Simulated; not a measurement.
Results of a calculation; reference values are marked as such.
All-electron atom: the chlorine ion Cl8+ in [He] 2s2 2p5. Level of theory: non-relativistic Kohn-Sham, PBE, spin-unpolarised, spherical densities, point nucleus (a radial shooting solver on a logarithmic mesh with Libxc functionals).

Unscreened Slater integrals over Kohn-Sham orbitals (eV). Empty in this configuration: 3s.

\begin{tabular}{lr}
integral & value \\ \hline
F0(2p,2p) & 64.241 \\
F2(2p,2p) & 30.119 \\
F0(2p,2s) & 59.936 \\
G1(2p,2s) & 35.160 \\
F0(2p,1s) & 88.782 \\
G1(2p,1s) & 13.752 \\
F0(2p,3s) & 27.884 \\
G1(2p,3s) & 2.7419 \\
F0(2s,2s) & 57.105 \\
F0(2s,1s) & 80.287 \\
G0(2s,1s) & 6.9918 \\
F0(2s,3s) & 27.444 \\
G0(2s,3s) & 2.1680 \\
F0(1s,1s) & 280.25 \\
F0(1s,3s) & 31.457 \\
G0(1s,3s) & 1.2898 \\
F0(3s,3s) & 21.251 \\
\end{tabular}

Derived for the open shells (J is the average intra-shell exchange parameter used in DFT+U). 2p: J = F2/5 = 6.024 eV.

Timing: the run behind this needed 0.1 s (wall time) on one thread (processor not recorded).
